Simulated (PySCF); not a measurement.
An unknown is described by computed data only.

Formula: C4H9FGe.

* XPS: C1s 290.2, C1s 290.6, C1s 290.8, C1s 293.0, F1s 692.4 eV [ΔSCF SCAN, pcX-2 on the ionised atom, pcseg-1 elsewhere, spin-free X2C]
* 13C NMR: chemical shifts (computed TMS as zero) by class: 146.5 (1 C), 122.6 (1 C), 92.4 (1 C), 45.9 (1 C) ppm [GIAO PBE/pcSseg-2]
* 1H NMR: chemical shifts (computed TMS as zero) by class: 5.95 (1 H), 5.36 (1 H), 5.21 (1 H), 4.76 (1 H), 4.38 (1 H), 4.02 (3 H), 2.94 (1 H) ppm [GIAO PBE/pcSseg-2]
* Dipole: 1.48 D [PBE/pcSseg-2]
* Rotational structure: rotational constants A, B, C: 2.307, 1.822, 1.086 GHz [PBE0-D3(BJ)/def2-SVP]
* NMR, other nuclei: isotropic shieldings of nuclei other than C and H, by class: 386 (1 F), 1482 (1 Ge) ppm [GIAO PBE/pcSseg-2]
* Couplings: largest of the computed one-bond spin–spin couplings (means over like bonds): 19F–13C -231.4, 13C–1H +170.1, 13C–1H +165.0, 13C–1H +158.6, 13C–1H +158.2, 13C–1H +153.3, 13C–1H +136.4, 13C–13C +77.4 Hz [B3LYP/pcJ-1 (pcSseg-1 on Ge), spin–dipole term left out for some pairs]

Gas-phase values; electronic properties from PySCF, density fitting. Levels stand in brackets. One conformer (not necessarily the lowest) at the PBE0-D3(BJ)/def2-SVP geometry, without solvent, vibrations or thermal averaging. Relativistic effects, spin–orbit coupling among them, are left out (core-ionisation runs apart) although an element past zinc is present. Each NMR value is the plain mean over a class of atoms that symmetry, rotation or inversion makes alike.

Task: Propose a structure and show how it fits.

Result: Numbering: `[CH2:1]=[CH:2][C@H:3]([GeH3:4])[CH2:5][F:6]`. 4 carbons fall into 4 classes; from least to most shielded: alkene CH carbon [C2] (146.5 ppm), terminal =CH2 carbon [C1] (122.6 ppm), sp3 C–F carbon [C5] (92.4 ppm), sp3 carbon bound to germanium [C3] (45.9 ppm). Hydrogen classes from least to most shielded: 1 H on an alkene CH carbon, C2 (5.95 ppm), 1 H on a terminal =CH2 carbon, C1 (5.36 ppm), 1 H on a terminal =CH2 carbon, C1 (5.21 ppm), 1 H on an sp3 C–F carbon, C5 (4.76 ppm), 1 H on an sp3 C–F carbon, C5 (4.38 ppm), 3 H on a germanium bonded to C and 3 H, Ge4 (4.02 ppm, a mean of values up to 0.8 ppm apart in this geometry), 1 H on an sp3 carbon bound to germanium, C3 (2.94 ppm). The other shieldings belong to: 386 ppm, alkyl fluorine [F6]; 1482 ppm, germanium bonded to C and 3 H [Ge4]. The couplings run between: -231.4 Hz, alkyl fluorine [F6] and sp3 C–F carbon [C5]; +170.1 Hz, terminal =CH2 carbon [C1] and its hydrogen; +165.0 Hz, terminal =CH2 carbon [C1] and its hydrogen; +158.6 Hz, sp3 C–F carbon [C5] and its hydrogen; +158.2 Hz, alkene CH carbon [C2] and its hydrogen; +153.3 Hz, sp3 C–F carbon [C5] and its hydrogen; +136.4 Hz, sp3 carbon bound to germanium [C3] and its hydrogen; +77.4 Hz, terminal =CH2 carbon [C1] and alkene CH carbon [C2]. The core levels belong to: C1s 290.2 eV, terminal =CH2 carbon [C1]; C1s 290.6 eV, sp3 carbon bound to germanium [C3]; C1s 290.8 eV, alkene CH carbon [C2]; C1s 293.0 eV, sp3 C–F carbon [C5]; F1s 692.4 eV, alkyl fluorine [F6]. No core level of Ge was computed. The hole state at 290.8 eV has ⟨S²⟩ = 0.83 against 0.75, so that value is less sure. The optimised geometry has point group C1 and is an asymmetric top. Structure: `C=C[C@H]([GeH3])CF`. Computed isomers that give other values at the same levels: `F[C@H]1C[CH2][GeH2][CH2]1` (13C chemical shifts (computed TMS as zero) by class: 103.7 (1 C), 39.5 (1 C), 21.4 (1 C), 8.1 (1 C) ppm); `[CH3][Ge@H]1[CH2][C@H](F)[CH2]1` (13C chemical shifts (computed TMS as zero) by class: 103.7 (1 C), 33.0 (2 C), 1.2 (1 C) ppm); `[CH3][Ge@H]1[CH2][C@@H](F)[CH2]1` (13C chemical shifts (computed TMS as zero) by class: 105.7 (1 C), 31.5 (2 C), 0.5 (1 C) ppm). The assignments are read from this structure; whether some other isomer fits the data as well wasn't checked. The mirror image fits equally. NMR values of atoms bound to Ge lack the spin–orbit term that these neighbours bring.

Shape of the structure used: `[CH2:1]=[CH:2][C@H:3]([GeH3:4])[CH2:5][F:6]`: C1–C2–C3–Ge4 -110°, C2–C3–C5–F6 168°.

Cost: 7 timed runs behind this (inputs of 15 atoms) took 48 s to 2.8 min of wall time each (median 80 s), on one thread of various Arm Neoverse processors. Among them: PBE0-D3(BJ)/def2-SVP geometry optimisation, 80 s; PBE/pcSseg-2 NMR shielding (4 runs), 80 s to 2.8 min each. Each time covers all that its run computed. The hosts were shared with other jobs, which can slow a run.
